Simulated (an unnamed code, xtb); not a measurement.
One start relaxed at several levels (xtb for GFN2-xTB, else the unnamed code in def2-TZVP; the unnamed code runs restricted): F2H2OSi2, drawn as F[Si@H]1O[Si@@H]1F.

```xyz
7

Si     0.1640    -0.7003     0.8607
O     -0.2256    -0.7794    -0.8130
Si    -0.0987     0.9260    -0.6253
F      1.3168     1.4708    -1.3620
F     -1.2019    -1.0738     1.7762
H      1.4353    -1.3979     1.1049
H     -1.3900     1.5546    -0.9417
```
Charge 0, spin multiplicity 1.

Bonds are judged by distance (1.2 times the sum of covalent radii, 1.32 for bridging hydrogen, 1.5 where pieces are held stiffly; atoms across a flat four-ring of two O, N, S or halogen bridges, and doubly bridged s-block atoms, are not joined).

```json
[
 {"level": "GFN2-xTB", "first stationary point": "minimum", "lowering from it (kcal/mol)": "0.0", "final structure": "same bonds", "point group": "C2", "F–Si bonds (Å)": "1.606", "O–Si bonds (Å)": "1.697", "Si–Si bonds (Å)": "2.216", "lowest mode (cm⁻¹)": "116", "rough cost (core-s, shared machine)": "-"},
 {"level": "PBE", "first stationary point": "minimum", "lowering from it (kcal/mol)": "0.0", "final structure": "same bonds", "point group": "C2", "F–Si bonds (Å)": "1.609", "O–Si bonds (Å)": "1.702", "Si–Si bonds (Å)": "2.200", "lowest mode (cm⁻¹)": "145", "rough cost (core-s, shared machine)": "90"},
 {"level": "PBE0", "first stationary point": "minimum", "lowering from it (kcal/mol)": "0.0", "final structure": "same bonds", "point group": "C2", "F–Si bonds (Å)": "1.589", "O–Si bonds (Å)": "1.680", "Si–Si bonds (Å)": "2.182", "lowest mode (cm⁻¹)": "152", "rough cost (core-s, shared machine)": "100"}
]
```

GFN2-xTB: Another start of this set ends 20.9 kcal/mol lower at this level (O=[Si](F)[SiH2]F; Cs).
PBE0: Another start of this set ends 0.34 kcal/mol lower at this level (F[Si]1(F)O[SiH2]1; Cs).
